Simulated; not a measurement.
Values are calculated unless marked as measured or tabulated.
Th LXXIII, 18 electrons, occupied as [Ar] (the NIST ground configuration). Code: a radial shooting solver on a logarithmic mesh with Libxc functionals. Model: non-relativistic Kohn-Sham, LB94 model potential, spin-polarised, spherical densities, point nucleus; relativity is left out, which matters for an element this heavy. Some entries of the table are withheld. Estimate them.

| orbital | occ. | eigenvalue (eV) | <r> (bohr) | <1/r> (bohr^-1) |
|---|---|---|---|---|
| 1s | 2 | (1) | 0.01679 | 89.49 |
| 2s | 2 | -22451.23 | 0.06962 | 21.42 |
| 2p | 6 | -21964.34 | 0.05871 | 21.42 |
| 3s | 2 | -9177.447 | 0.1643 | (2) |
| 3p | 6 | -8981.556 | 0.1545 | 8.970 |
| 3d | 0 | -8682.837 | 0.1320 | 8.902 |
| 4s | 0 | -4978.153 | (3) | 4.916 |

Answer. 
(1) 1s eigenvalue (eV): -102196.0
(2) 3s <1/r> (bohr^-1): 8.994
(3) 4s <r> (bohr): 0.3007

Run time: the run behind this took 0.1 s on one thread (processor not recorded).
